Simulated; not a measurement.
Pb LVI, 27 electrons, occupied as [Ne] 3s2 3p5.75 3d9 4s0.25 (fractional occupations, a model configuration). All-electron calculation, scalar-relativistic Kohn-Sham, LDA (Slater exchange, VWN5 correlation), spin-polarised, spherical densities, finite nucleus; open shells are filled with parallel spins first (spin-orbit coupling, left out, can overturn this in heavy ions); Fermi nuclear charge, rms radius 5.5012 fm. Program: a radial shooting solver on a logarithmic mesh with Libxc functionals.

Normalised radial functions P(r) = r R(r), r in bohr:

| r | 3p down | 3d down |
|---|---|---|
| 0.001999 | 0.0432 | 0.0004 |
| 0.002541 | 0.0639 | 0.0008 |
| 0.003205 | 0.0929 | 0.0014 |
| 0.004074 | 0.1363 | 0.0027 |
| 0.005179 | 0.1986 | 0.0051 |
| 0.006531 | 0.2832 | 0.0095 |
| 0.008303 | 0.4035 | 0.0178 |
| 0.01047 | 0.5583 | 0.0326 |
| 0.01331 | 0.7624 | 0.0600 |
| 0.01692 | 1.0065 | 0.1086 |
| 0.02134 | 1.2601 | 0.1889 |
| 0.02713 | 1.4928 | 0.3257 |
| 0.03449 | 1.6115 | 0.5414 |
| 0.04349 | 1.5093 | 0.8471 |
| 0.05529 | 1.0662 | 1.2720 |
| 0.06973 | 0.2654 | 1.7604 |
| 0.08864 | -0.8477 | 2.2577 |
| 0.1127 | -1.9478 | 2.5943 |
| 0.1421 | -2.6017 | 2.6086 |
| 0.1807 | -2.5671 | 2.2250 |
| 0.2278 | -1.9187 | 1.5652 |
| 0.2896 | -1.0355 | 0.8402 |
| 0.3682 | -0.3819 | 0.3231 |
| 0.4643 | -0.0934 | 0.0857 |
| 0.5903 | -0.0123 | 0.0128 |
| 0.7504 | -0.0008 | 0.0010 |
| 0.9464 | 0.0000 | 0.0000 |

3p down: eigenvalue -6164.9 eV, 1 radial node at r = 0.0741 bohr, <r> = 0.171 bohr, 90 % of the charge inside 0.254 bohr. 3d down: eigenvalue -5547.8 eV, 0 radial nodes, <r> = 0.153 bohr, 90 % of the charge inside 0.236 bohr.

Cost: the calculation behind this needed 0.16 s of wall time on one thread (processor not recorded).
